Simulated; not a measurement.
Total energies of trans-PtH2(AsH3)2 (As₂PtH₈) from the program at PBE-D4/def2-TZVP, gas phase (1 Eh = 27.2114 eV = 2625.5 kJ/mol). The reference geometry is relaxed at r2SCAN-D4/def2-SVP.

Cartesian coordinates in Å:
```
Pt -0.049 0.015 -0.005
H -1.582 0.509 -0.375
As 0.646 2.229 0.339
H 2.039 2.646 -0.071
H 0.698 2.693 1.776
H -0.107 3.406 -0.238
H 1.489 -0.480 0.368
As -0.658 -2.226 -0.340
H -0.004 -3.321 0.469
H -0.382 -2.783 -1.717
H -2.091 -2.689 -0.206
```

| state | geometry | energy (Eh) |
| --- | --- | --- |
| charge 0 singlet | reference | -4595.28689 |
| charge 1 doublet | reference | -4594.98601 |
| charge 0 triplet | relaxed at r2SCAN-D4/def2-SVP | -4595.22366 |
| free Pt atom (triplet) | – | -119.30159 |
| free H atom (doublet) | – | -0.49962 |
| free As atom (quartet) | – | -2235.47024 |

In the def2 sets Pt takes a core potential; there is no spin–orbit coupling.

(1) Work out the vertical ionisation energy to the doublet.

(2) Which of the charge 0 states is lowest, and how far above it are the others?

(3) What is the binding energy per atom against free atoms?

(1) E(charge 1 doublet) − E(charge 0 singlet) = -4594.98601 − (-4595.28689) = 0.30088 Eh = 8.19 eV. For comparison, −ε of the highest occupied level is 5.31 eV at this level, 2.88 eV less.

(2) The singlet. triplet: -4595.22366 − (-4595.28689) = 0.06323 Eh = 166.0 kJ/mol.

(3) Atoms: 1 × (-119.30159) + 8 × (-0.49962) + 2 × (-2235.47024) = -4594.23903 Eh. Binding: -4594.23903 − (-4595.28689) = 1.04786 Eh = 28.51 eV, or 2.59 eV for each of 11 atoms (no zero-point energy, no counterpoise term).

At PBE-D4/def2-TZVP the gap within one spin of the charge 1 doublet nearly closes, so an electron or hole may be smeared out by delocalisation error.

Cost: 3 timed runs behind this (PBE-D4/def2-TZVP single point; inputs of 11 atoms) needed 2.3 to 5.5 s of wall time each, on 4 threads of Arm Neoverse V1. Launch command: `dft run in.yaml --threads 4 --pin off --events-out ev --progress --plain --max-ram 3916MiB`. The hosts were shared, so the times are rough. The program was a development build.
